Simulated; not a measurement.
In(NHMe2)Me3 (C5H16InN) was relaxed with PBE-D4 (def2-SVP) in these states: charge +1 doublet, neutral singlet. The geometries follow in no particular order.

In the def2 sets In takes a core potential; there is no spin–orbit coupling.

A:

```xyz
23

In    0.7444    0.6857   -0.6088
N    -0.6633   -1.0596    0.4021
C    -2.0888   -0.7858    0.1951
C    -0.3074   -1.2676    1.8094
H    -0.3969   -1.8929   -0.1401
H    -2.2945   -0.6809   -0.8874
H    -2.3504    0.1739    0.6848
H    -2.7473   -1.5813    0.6163
H    -0.8973   -2.0840    2.2882
H     0.7707   -1.5061    1.8891
H    -0.4908   -0.3311    2.3734
C     0.1450    2.3033    0.7641
H     0.5953    3.2653    0.4441
H     0.4835    2.1049    1.8014
H    -0.9561    2.4395    0.7707
C    -0.1781    0.5793   -2.6105
H    -0.2672   -0.4714   -2.9568
H     0.4441    1.1193   -3.3532
H    -1.1867    1.0404   -2.6180
C     2.6496   -0.3718   -0.2578
H     2.5785   -1.4376   -0.5597
H     2.9495   -0.3271    0.8090
H     3.4642    0.0857   -0.8556
```

B:

```csv
atom,x (Å),y (Å),z (Å)
In1,-0.874,0.305,0.559
N2,0.901,-0.997,-0.352
C3,1.665,-0.299,-1.409
C4,0.361,-2.300,-0.809
H5,1.540,-1.181,0.438
H6,2.105,0.634,-1.007
H7,0.988,-0.040,-2.246
H8,2.484,-0.933,-1.810
H9,1.163,-2.961,-1.199
H10,-0.145,-2.817,0.030
H11,-0.373,-2.132,-1.622
C12,-1.922,0.882,-1.236
H13,-2.723,1.599,-0.975
H14,-2.371,-0.026,-1.685
H15,-1.223,1.348,-1.954
C16,0.338,2.551,0.921
H17,1.183,2.195,1.532
H18,-0.485,3.065,1.443
H19,0.525,2.822,-0.130
C20,-0.791,-0.342,2.618
H21,0.235,-0.222,3.013
H22,-1.086,-1.409,2.657
H23,-1.497,0.258,3.221
```

Q: Judge from the bond lengths which geometry belongs to which state (an estimate).

A: A is the neutral singlet (In1–C16 2.207 Å, In1–N2 2.460 Å, In1–C20 2.207 Å); B is the charge +1 doublet (In1–C16 2.577 Å, In1–N2 2.382 Å, In1–C20 2.159 Å).

Of two timed runs behind this (PBE-D4/def2-SVP relaxation; inputs of 23 atoms), the shorter took 7.5 s of wall time and the longer 26 s, on one NVIDIA H100 GPU, with 2 threads of AMD EPYC 7R13. Launch command: `dft run in.yaml --threads 2 --pin off --events-out ev --progress --plain --max-ram 31744MiB --backend cuda --devices 0, --max-vram 18GiB`. The hosts and some GPUs were shared, and the program was a development build.
